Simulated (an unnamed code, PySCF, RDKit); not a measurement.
Torsion Cl3–B2–Se4–H5 in BClFHSe (SMILES FB(Cl)[SeH]); at each angle all else is relaxed with GFN2-xTB, and the levels are single points there.
Geometry at 0° (charge 0, multiplicity 1):
```json
[
 {"atom": "F", "x (Å)": "-0.9671", "y (Å)": "1.3188", "z (Å)": "-0.1621"},
 {"atom": "B", "x (Å)": "-0.6157", "y (Å)": "0.0825", "z (Å)": "0.1374"},
 {"atom": "Cl", "x (Å)": "-1.7770", "y (Å)": "-1.1686", "z (Å)": "-0.0414"},
 {"atom": "Se", "x (Å)": "1.1767", "y (Å)": "-0.1979", "z (Å)": "0.7497"},
 {"atom": "H", "x (Å)": "1.0894", "y (Å)": "-1.6226", "z (Å)": "0.9386"}
]
```

On the grid 0° to 330°, 90° is the highest and 0° the lowest point at MP2/CBS(def2-TZVPP, def2-QZVPP) + ΔCCSD(T)/def2-TZVPP.

Frozen-core correlation. Filled d and f shells under p-block atoms count as core. CBS(a, b) extrapolates the correlation energy as X⁻³ and adds the Hartree–Fock energy of set b. Rows in 3-21G, LANL2DZ carry no dispersion term and start afresh at each structure; the Pople sets are all-electron and without relativity. LANL2DZ brings its own core potentials from Na on.

Programs: unnamed code; PySCF for 3-21G rows, LANL2DZ rows, the dispersion terms; RDKit for the force fields.

```csv
level,energy at 90° less that at 0° (kcal/mol)
UFF,-6.09
HF/3-21G,11.25
HF/def2-QZVPP,9.78
PBE-D4/def2-TZVPP,[?]
BLYP-D3(BJ)/def2-TZVPP,10.48
B3LYP/3-21G,12.11
B3LYP/LANL2DZ,12.08
SCS-MP2/def2-TZVPP,10.35
"MP2/CBS(def2-TZVPP, def2-QZVPP) + ΔCCSD(T)/def2-TZVPP",10.27
```

What belongs in the gaps?


- PBE-D4/def2-TZVPP, energy at 90° less that at 0° (kcal/mol): 10.72
